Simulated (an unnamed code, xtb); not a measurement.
One start, two levels: Al(Me)(OSiH3), ligands placed rigidly round Al1: linear.

```xyz
10

Al     0.2047     0.4412     0.4923
C      0.8343     1.7759     1.8971
H      1.9065     1.9417     1.7562
H      0.6804     1.4702     2.9345
H      0.3398     2.7433     1.7629
O     -0.3177    -0.6660    -0.6732
Si    -0.8165    -1.7239    -1.8205
H     -0.4314    -3.0596    -1.3666
H     -0.1320    -1.3455    -3.0565
H     -2.2680    -1.5772    -1.9261
```
Charge 0, spin multiplicity 2.

With GFN2-xTB as run in xtb 6.7.1 the first stationary point (very flat minimum (lowest mode 5 cm⁻¹; its symmetry is not resolved)) lies 1.80 kcal/mol below the start; the intended bonds are there, in a shape that is bent, 130°; point group C1.

**Question.** What does PBE0/def2-TZVP, unrestricted as run in the unnamed code give from the same start?

**Answer.** The same connectivity: the first stationary point (minimum) lies 25.4 kcal/mol below the start; the intended bonds are there, in a shape that is bent, 117°; point group Cs.
Bond lengths (Å): Al1–C2 1.968, Al1–O6 1.697, C2–H3 1.091, C2–H4 1.095, C2–H5 1.095, O6–Si7 1.625, Si7–H8 1.488, Si7–H9 1.489, Si7–H10 1.488; angles (°): C2–Al1–O6 116.8, Al1–C2–H3 112.9, Al1–C2–H4 109.1, Al1–C2–H5 109.1, H3–C2–H4 108.9, H3–C2–H5 108.8, H4–C2–H5 107.9, Al1–O6–Si7 163.2, O6–Si7–H8 110.0, O6–Si7–H9 111.1, O6–Si7–H10 110.0, H8–Si7–H9 108.5, H8–Si7–H10 108.7, H9–Si7–H10 108.5. GFN2-xTB: This xTB method has no spin polarisation; the multiplicity only sets the occupations.
PBE0: <S²> = 0.75. Bonds are judged by distance (1.2 times the sum of covalent radii, 1.32 for bridging hydrogen, 1.5 where pieces are held stiffly; atoms across a flat four-ring of two O, N, S or halogen bridges, and doubly bridged s-block atoms, are not joined).
